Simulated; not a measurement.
Reactions of CH5ClFNSi, SMILES `FCN[SiH2]Cl`.

Calculated with an electronic-structure code (gas phase, PBE0-D4/def2-TZVP geometries, no zero-point term in ΔE). CCSD(T)/CBS adds triple-zeta CCSD(T) − MP2 to the extrapolated MP2 energy (def2 sets, frozen cores). This one scheme is used for every species. DFT in def2-TZVPP. Open shells (•) are unrestricted, without spin–orbit coupling. Elements past krypton have def2 core potentials. For In outer-core shells are correlated without core-valence functions, which leaves a few kJ/mol of doubt a bond. One conformer a species, not always the lowest. Close contacts that the SMILES don't draw, and that count in the energies: Cl···B 2.28 Å in `B[SiH2][SiH2]Cl`.

| reaction | CCSD(T)/CBS(def2) (eV) |
| --- | --- |
| `FCN[SiH2]Cl` + `CCN` → `CCN[SiH2]Cl` + `NCF` | -0.16 |
| `FCN[SiH2]Cl` + `B[SiH2]C=O` → `B[SiH2][SiH2]Cl` + `O=CNCF` | 0.01 |
| `FCN[SiH2]Cl` + H₂ → `CN[SiH2]Cl` + H–F | -0.81 |
| `FCN[SiH2]Cl` → `[CH2]F`• + `[NH][SiH2]Cl`• | 4.65 |
| `FCN[SiH2]Cl` + `NC[SiH3]` → `[SiH3]CN[SiH2]Cl` + `NCF` | ? |
| `FCN[SiH2]Cl` + `[OH][InH][F]` → `FCN[SiH2]F` + `[OH][InH][Cl]` | -1.12 |
| `FCN[SiH2]Cl` + `NBO` → `NBO[SiH2]Cl` + `NCF` | -0.53 |
| `FCN[SiH2]Cl` → `NCF` + `[SiH]Cl` | 2.59 |
| `FCN[SiH2]Cl` + `C[SiH2]N[SiH3]` → `C[SiH2]NCF` + `[SiH3]N[SiH2]Cl` | ? |
| `FCN[SiH2]Cl` + H₂ → `FCN[SiH3]` + HCl | ? |

(1) Fill in the missing values. (Best estimate.)

Largest T1 diagnostic: 0.017, for `[OH][InH][F]`.

## Answers

(1) The program gave: `FCN[SiH2]Cl` + `NC[SiH3]` → `[SiH3]CN[SiH2]Cl` + `NCF`: -0.14 eV; `FCN[SiH2]Cl` + `C[SiH2]N[SiH3]` → `C[SiH2]NCF` + `[SiH3]N[SiH2]Cl`: -0.05 eV; `FCN[SiH2]Cl` + H₂ → `FCN[SiH3]` + HCl: +0.91 eV.

Wall-clock times of runs on species here (2 to 13 atoms): PBE0-D4/def2-TZVPP single point (25 runs), 0.05 to 5.5 s each; PBE0-D4/def2-TZVP vibrational analysis (21 runs), 0.15 s to 3.5 min each. They ran on 2 to 4 threads of various AMD EPYC, Arm Neoverse and Intel Xeon processors (where recorded). Some hosts were shared, so the times are rough. The program was a development build.
